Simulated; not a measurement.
Neutral iron, 26 electrons, occupied as [Ne] 3s2 3p5 3d7 4s2 (not the ground configuration). Method: Dirac Kohn-Sham, SOGGA, spin-unpolarised, spherical densities, finite nucleus; open shells are shared between the two j in proportion to 2j + 1; Fermi nuclear charge, rms radius 3.7377 fm; computed with a radial shooting solver on a logarithmic mesh with Libxc functionals.

Unscreened Slater integrals over Kohn-Sham orbitals (cm^-1). Large and small components are both included.

\begin{tabular}{lr}
integral & value \\ \hline
F0(4s1/2,4s1/2) & 67181 \\
F0(4s1/2,3d5/2) & 85706 \\
G2(4s1/2,3d5/2) & 10577 \\
F0(4s1/2,3d3/2) & 85763 \\
G2(4s1/2,3d3/2) & 10457 \\
F0(4s1/2,3p3/2) & 87867 \\
G1(4s1/2,3p3/2) & 4558.4 \\
F0(3d5/2,3d5/2) & 184860 \\
F2(3d5/2,3d5/2) & 83461 \\
F4(3d5/2,3d5/2) & 51555 \\
F0(3d5/2,3d3/2) & 185370 \\
F2(3d5/2,3d3/2) & 83705 \\
G2(3d5/2,3d3/2) & 83643 \\
G4(3d5/2,3d3/2) & 51673 \\
F0(3d5/2,3p3/2) & 205000 \\
F2(3d5/2,3p3/2) & 95236 \\
G1(3d5/2,3p3/2) & 117960 \\
G3(3d5/2,3p3/2) & 71087 \\
F0(3d3/2,3d3/2) & 185880 \\
F2(3d3/2,3d3/2) & 83952 \\
F0(3d3/2,3p3/2) & 205620 \\
F2(3d3/2,3p3/2) & 95572 \\
G1(3d3/2,3p3/2) & 118340 \\
G3(3d3/2,3p3/2) & 71326 \\
F0(3p3/2,3p3/2) & 231280 \\
F2(3p3/2,3p3/2) & 115500 \\
\end{tabular}

Time and hardware: the run behind this took 0.12 s of wall time on one thread (processor not recorded).
